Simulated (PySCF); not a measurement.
## A series of derivatives of CC[SiH2]C(Cl)Cl

Parent skeleton `[CH3:1][CH2:2][SiH2:3][CH:4]([Cl:5])[Cl:6]`; one hydrogen on atom 1 is replaced by X. Hydrogens on one atom are averaged.

[PySCF 2.14.0 with density-fitted response routines: structure optimised with GFN2-xTB; shielding tensors at PBE0/pcSseg-1 (GIAO); single conformer; no relativistic terms; fast rotation and ring inversion assumed for equivalent nuclei; in vacuum]

Chemical shifts δ = σref − σ; TMS for 13C (σref 186.93) and 29Si (σref 349.16) and 1H (σref 31.72); HCl for 35Cl (σref 949.78), all at this level.

Parent (X = H): C1 9.3, C2 1.9, Si3 -25.9, C4 71.8, Cl5/Cl6 212.4, H(C1) 1.15, H(C2) 1.35, H(Si3) 4.23, H(C4) 5.70 ppm. Effects are Δδ = δ(X) − δ(H), positive for deshielding.

Known members:
| X | C1 | C2 | Si3 | C4 | Cl5/Cl6 | H(C1) | H(C2) | H(Si3) | H(C4) |
| --- | --- | --- | --- | --- | --- | --- | --- | --- | --- |
| COCH3 | +33.0 | +1.4 | -23.1 | +4.0 | -27.6 | +1.55 | -0.15 | +0.37 | -0.33 |
| CH=NMe | +16.9 | +3.0 | -3.0 | -0.6 | +0.8 | +1.12 | +0.20 | -0.03 | -0.02 |
| vinyl | +24.0 | +8.7 | -1.7 | -0.1 | +0.8 | +0.88 | -0.03 | +0.06 | +0.03 |

Four more derivatives gave (Δδ, ppm):
```tsv
compound	C1	C2	Si3	C4	Cl5/Cl6	H(C1)	H(C2)	H(Si3)	H(C4)
1	+62.5	+13.9	+8.2	-0.5	+18.5	+2.46	-0.26	+0.18	+0.10
2	+11.6	+10.0	-2.3	-0.1	-0.1	+0.16	-0.13	+0.02	+0.02
3	+31.8	+2.4	-3.2	-0.6	+1.0	+1.10	+0.19	+0.05	-0.01
4	+24.7	+0.0	-1.0	-0.4	-4.8	+1.25	+0.19	+0.14	-0.04
```

Their substituents are CF3, CH3, CH=NH, OCH3. Which is which?

Results:

1: X = OCH3 (COCC[SiH2]C(Cl)Cl); 2: X = CH3 (CCC[SiH2]C(Cl)Cl); 3: X = CH=NH ([H]/N=C\CC[SiH2]C(Cl)Cl); 4: X = CF3 (FC(F)(F)CC[SiH2]C(Cl)Cl).

Time and hardware: 8 timed runs behind this (PBE0/pcSseg-1 NMR shielding; inputs of 14 to 20 atoms) took 37 s to 1.8 min of wall time each (median 67 s), on one thread of Arm Neoverse N1 or Arm Neoverse V1. The hosts were shared with other jobs, which can slow a run.
